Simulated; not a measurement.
Consider the substitution at a C–B bond: `B/C=C/CF` + HBr → `FC/C=C/Br` + BH₃.

Calculated with an electronic-structure code (gas phase, PBE0-D4/def2-TZVP geometries, no zero-point term in ΔE). CCSD(T)/CBS adds triple-zeta CCSD(T) − MP2 to the extrapolated MP2 energy (def2 sets, frozen cores). This one scheme is used for every species. Double bonds are as drawn, so ΔE can hold a change between cis and trans. DFT in def2-TZVPP. B3LYP here is the variant with VWN-RPA as its local correlation; programs differ in this. For Br outer-core shells are correlated without core-valence functions, which leaves a few kJ/mol of doubt a bond. Scalar relativity is left out up to krypton. One conformer a species, not always the lowest.

`B/C=C/CF`:

Cartesian coordinates in Å:
```
B -1.851 -0.993 0.402
C -0.819 0.116 0.197
C 0.448 -0.195 -0.112
C 1.555 0.762 -0.340
F 1.160 2.069 -0.201
H -1.505 -2.135 0.281
H -2.991 -0.755 0.678
H -1.065 1.171 0.292
H 0.735 -1.241 -0.217
H 1.963 0.631 -1.351
H 2.369 0.570 0.371
```

HBr:

Cartesian coordinates in Å:
```
Br -0.549 0.072 0.445
H 0.549 -0.072 -0.445
```

`FC/C=C/Br`:

Cartesian coordinates in Å:
```
F -2.158 0.382 0.203
C -0.873 0.358 0.721
C 0.124 0.317 -0.382
C 0.994 -0.672 -0.494
Br 2.303 -0.756 -1.834
H -0.751 1.265 1.322
H -0.783 -0.516 1.372
H 0.117 1.138 -1.091
H 1.028 -1.516 0.184
```

BH₃:

Z-matrix (Å, degrees):
```
B
H 1 1.193
H 1 1.193 2 120.0
H 1 1.193 2 120.0 3 180.0
```

```tsv
level	ΔE (kJ/mol)	difference from CCSD(T)/CBS
PBE-D4	92.3	3.6
r2SCAN-D4	95.2	6.5
PBE0-D4	94.2	5.5
B3LYP-D4	90.9	2.2
ωB97X-V	88.7	0.0
ωB97M-V	92.5	3.8
B2PLYP	89.4	0.7
PBE	93.0	4.3
r2SCAN	95.2	6.5
PBE0	94.8	6.1
B3LYP	92.0	3.3
HF/def2-TZVPP	91.2	2.5
MP2/def2-TZVPP	84.4	-4.3
SCS-MP2/def2-TZVPP	81.3	-7.4
CCSD/def2-TZVPP	88.1	-0.6
CCSD(T)/def2-TZVPP	87.1	-1.6
HF/def2-QZVPP	91.3	2.6
MP2/def2-QZVPP	85.4	-3.3
SCS-MP2/def2-QZVPP	82.5	-6.2
HF/CBS(def2)	91.3	2.6
MP2/CBS(def2)	86.0	-2.7
CCSD/CBS(def2)	89.7	1.0
CCSD(T)/CBS	88.7	0
```

Largest T1 diagnostic among the species: 0.011.

In def2-TZVPP, CCSD(T) changes the Hartree–Fock value by −4.0 kJ/mol (the triples alone add −1.0 kJ/mol) and MP2 changes it by −6.7 kJ/mol.

CCSD(T)/CBS has its own doubt, a few kJ/mol and more with outer-core shells, so smaller differences from it don't rank the levels.

Wall-clock times of runs on species here (2 to 11 atoms): PBE0-D4/def2-TZVPP single point (4 runs), 0.45 to 2.6 s each; B97M-V/def2-TZVPP single point (3 runs), 1.1 to 6.5 s each; r2SCAN-D4/def2-TZVPP single point (4 runs), 0.9 to 3.8 s each; wB97M-V/def2-TZVPP single point (4 runs), 1.5 to 8.5 s each; PBE0-D4/def2-TZVP relaxation (4 runs), 2 to 31 s each; CCSD(T)/def2-TZVPP single point (4 runs), 0.85 s to 2.2 min each. They ran on 2 to 4 threads of various AMD EPYC and Arm Neoverse processors (where recorded). Some hosts were shared, and the program was a development build.
